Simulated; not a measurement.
Reactions of `O=C[SiH2]Br`.

Program: an electronic-structure code. Geometries: PBE0-D4/def2-TZVP. ΔE: electronic, gas phase. CBS: MP2 limit from def2 TZ/QZ plus the TZ coupled-cluster correction, frozen cores. This one scheme is used for every species. DFT in def2-TZVPP. B3LYP here is the variant with VWN-RPA as its local correlation; programs differ in this. Elements past krypton have def2 core potentials. For Br, In outer-core shells are correlated without core-valence functions, which leaves a few kJ/mol of doubt a bond. Scalar relativity is left out up to krypton. One conformer a species, not always the lowest.

```tsv
reaction	CCSD(T)/CBS(def2) (kJ/mol)
`O=C[SiH2]Br` + `C[CH2][InH2]` → `O=C[SiH2][CH2][InH2]` + `CBr`	76
`O=C[SiH2]Br` + `C=CS` → `C=CSC=O` + `[SiH3]Br`	?
`O=C[SiH2]Br` + `O[SiH3]` → `O=C[SiH2]O[SiH3]` + HBr	-20
`O=C[SiH2]Br` + CH₄ → `C[SiH2]C=O` + HBr	97
`O=C[SiH2]Br` + `O[SiH3]` → `[SiH3]O[SiH2]Br` + `C=O`	?
`O=C[SiH2]Br` + `[SiH3]S` → `O=CS[SiH3]` + `[SiH3]Br`	-28
```

Fill in the missing values. (Best estimate.)

Computed: `O=C[SiH2]Br` + `C=CS` → `C=CSC=O` + `[SiH3]Br`: -37.9 kJ/mol; `O=C[SiH2]Br` + `O[SiH3]` → `[SiH3]O[SiH2]Br` + `C=O`: -138.0 kJ/mol.

Largest T1 diagnostic: 0.017, for `O=CS[SiH3]`.

Wall-clock times of runs on species here: PBE0-D4/def2-TZVP vibrational analysis (14 runs), 1.7 s to 3.2 min each. They ran on 2 to 4 threads of various AMD EPYC, Arm Neoverse and Intel Xeon processors (where recorded), plus one NVIDIA H100 GPU for one of the runs. Some shared hosts and GPUs; development build.
